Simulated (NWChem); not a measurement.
# AlNH$_{3}$ClF$_{2}$; SMILES of its parts N.[F][Al]([F])[Cl]

```xyz
8

Al     0.2405    -0.2881     0.0000
F      0.7506    -1.0026     1.4212
F      0.7506    -1.0026    -1.4212
Cl     0.0681     1.8190     0.0000
N     -1.6769    -0.8793     0.0000
H     -2.3149    -0.0814     0.0000
H     -1.8710    -1.4462    -0.8279
H     -1.8710    -1.4462     0.8279
```
Atoms are numbered in this order, from 1.

Computed with NWChem. The geometry was optimised at PBE0/def2-SVP.

Question: Taking PBE/pcseg-2 as the yardstick, which of these has the fewest basis functions while keeping “highest occupied level (eV)” within 0.2 eV of it: PBE/pcseg-1; PBE/def2-SVP; PBE/STO-3G; PBE/aug-pcseg-1?

Answer: PBE/pcseg-1.
```json
[
 {"level": "PBE/STO-3G", "basis functions": "36", "highest occupied level (eV)": "-1.31"},
 {"level": "PBE/pcseg-1", "basis functions": "93", "highest occupied level (eV)": "-7.46"},
 {"level": "PBE/def2-SVP", "basis functions": "93", "highest occupied level (eV)": "-7.03"},
 {"level": "PBE/aug-pcseg-1", "basis functions": "150", "highest occupied level (eV)": "-7.50"},
 {"level": "PBE/pcseg-2", "basis functions": "200", "highest occupied level (eV)": "-7.45"}
]
```

The yardstick is one finite set, not the basis-set limit.
